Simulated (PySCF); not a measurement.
**Exercise with solution: chemical shift, span and skew from a shielding tensor**

Si(Br)(NH2) (BrH2NSi), SMILES N[Si]Br (connectivity only; charge and spin as stated), neutral, multiplicity 1. Atoms are numbered in the order given.

```xyz
5

Si     0.7498    -1.1395     0.0000
Br    -0.0858     0.9820     0.0000
N     -0.7279    -1.9802     0.0000
H     -1.6489    -1.5669     0.0000
H     -0.7486    -2.9894     0.0000
```
Charge 0, spin multiplicity 1.

Geometry: PBE0-D3(BJ)/def2-TZVP. Other conformers were not sampled.

GIAO shieldings from KT2/pcSseg-2 run with PySCF, non-relativistic, no solvent. The symmetric part of the tensor of N3 has the principal values -63.1, 175.5, 193.5 ppm. The same nucleus in NH3 has σ = 261.9 ppm at this level (PySCF, at its B3LYP-D3(BJ)/def2-TZVP geometry). Without spin–orbit terms, shifts of atoms bonded to Cl or Br come out too high.

Work out the isotropic shielding, the ¹⁵N shift against NH3, the span and the skew.


σ(iso) = (σ11 + σ22 + σ33)/3 = 102.0 ppm. δ = σ(ref) − σ(iso) = 261.9 − (102.0) = 159.9 ppm.
Span Ω = σ33 − σ11 = 256.6 ppm. Skew κ = 3(σ(iso) − σ22)/Ω = -0.86. Tumbling in solution averages the tensor to δ; in a static solid the shielding alone would spread this spin-1/2 line over Ω.
